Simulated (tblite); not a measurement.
Compound: C4H2F3S (doublet state).
Numbering: `[C:1]#[C:2][CH2:3][S:4][C:5]([F:6])([F:7])[F:8]` (hydrogens: H9, H10 on C3)
Bond orders are those of one Lewis drawing.

Computed with GFN2-xTB (tblite), gas phase: L-BFGS steps from a force-field or distance-geometry start until the largest atomic force falls under 0.01 eV/Å.

Step 6: E = -730.0003 eV
```
atom  x, y, z in Å  |  force x, y, z in eV/Å
C1      2.3887    0.5869    1.4132    0.125   0.110   0.229
C2      1.7522    0.2364    0.4674   -0.435  -0.280  -0.666
C3      1.0123   -0.2172   -0.7119   -0.154  -0.022  -0.222
S4     -0.4972    0.7540   -1.0998    0.152   0.044   0.130
C5     -1.5345    0.1338    0.2751    0.057  -0.008   0.021
F6     -1.5726   -1.2010    0.2738   -0.032  -0.024   0.054
F7     -1.0491    0.5193    1.4501   -0.056  -0.033   0.097
F8     -2.7814    0.5736    0.1805    0.038   0.029  -0.066
H9      1.5983   -0.1217   -1.6270    0.213   0.169   0.103
H10     0.6922   -1.2593   -0.6439    0.092   0.016   0.322
```

Step 7: E = -730.0155 eV
```
atom  x, y, z in Å  |  force x, y, z in eV/Å
C1      2.3838    0.5859    1.4075   -0.234  -0.092  -0.309
C2      1.7456    0.2309    0.4567    0.036   0.012   0.063
C3      1.0076   -0.2185   -0.7197   -0.060  -0.010  -0.110
S4     -0.4916    0.7556   -1.0954    0.011   0.095   0.059
C5     -1.5328    0.1336    0.2760    0.033  -0.020   0.050
F6     -1.5738   -1.2016    0.2759   -0.017  -0.006   0.038
F7     -1.0513    0.5179    1.4533   -0.055  -0.032   0.086
F8     -2.7797    0.5743    0.1783    0.059   0.029  -0.071
H9      1.6056   -0.1156   -1.6228    0.187   0.110  -0.016
H10     0.6956   -1.2579   -0.6323    0.038  -0.087   0.209
```

Step 8: E = -730.0238 eV
```
atom  x, y, z in Å  |  force x, y, z in eV/Å
C1      2.3756    0.5835    1.3975   -0.268  -0.116  -0.362
C2      1.7387    0.2255    0.4460    0.214   0.145   0.350
C3      1.0037   -0.2196   -0.7272    0.008  -0.043  -0.069
S4     -0.4861    0.7586   -1.0906   -0.113   0.123   0.005
C5     -1.5308    0.1331    0.2776    0.014  -0.017   0.063
F6     -1.5752   -1.2020    0.2785    0.001   0.003   0.019
F7     -1.0543    0.5158    1.4577   -0.050  -0.028   0.077
F8     -2.7771    0.5755    0.1752    0.067   0.032  -0.071
H9      1.6149   -0.1081   -1.6190    0.128   0.039  -0.091
H10     0.6994   -1.2577   -0.6183    0.000  -0.137   0.079
```

**Question.** Estimate the geometry and energy of step 9. (The exact step hangs on the optimiser's Hessian estimate; all steps are aligned on step 8, rigid shifts and turns removed.)

**Answer.** E = -730.0270 eV, largest force 0.299 eV/Å
```
atom  x, y, z in Å  |  force x, y, z in eV/Å
C1      2.3706    0.5822    1.3915   -0.146  -0.049  -0.179
C2      1.7355    0.2235    0.4417    0.138   0.116   0.239
C3      1.0021   -0.2209   -0.7318    0.038  -0.050  -0.041
S4     -0.4850    0.7618   -1.0882   -0.120   0.094  -0.004
C5     -1.5296    0.1327    0.2793    0.008  -0.006   0.054
F6     -1.5758   -1.2022    0.2801    0.011   0.005   0.011
F7     -1.0565    0.5144    1.4610   -0.046  -0.027   0.071
F8     -2.7749    0.5765    0.1726    0.055   0.032  -0.061
H9      1.6212   -0.1040   -1.6184    0.070  -0.005  -0.092
H10     0.7012   -1.2594   -0.6105   -0.007  -0.110   0.002
```

The energy changes by -0.0032 eV. The first-order estimate −F·Δx gives -0.0045 eV and the mean of the old and new forces, exact on a quadratic surface, -0.0032 eV. The step makes an angle of 69° with the force vector and moves no atom by more than 0.008 Å.

The cost below is that of the whole relaxation. Hardware: Arm Neoverse V1, one thread (shared host). Cost: 0.14 s.
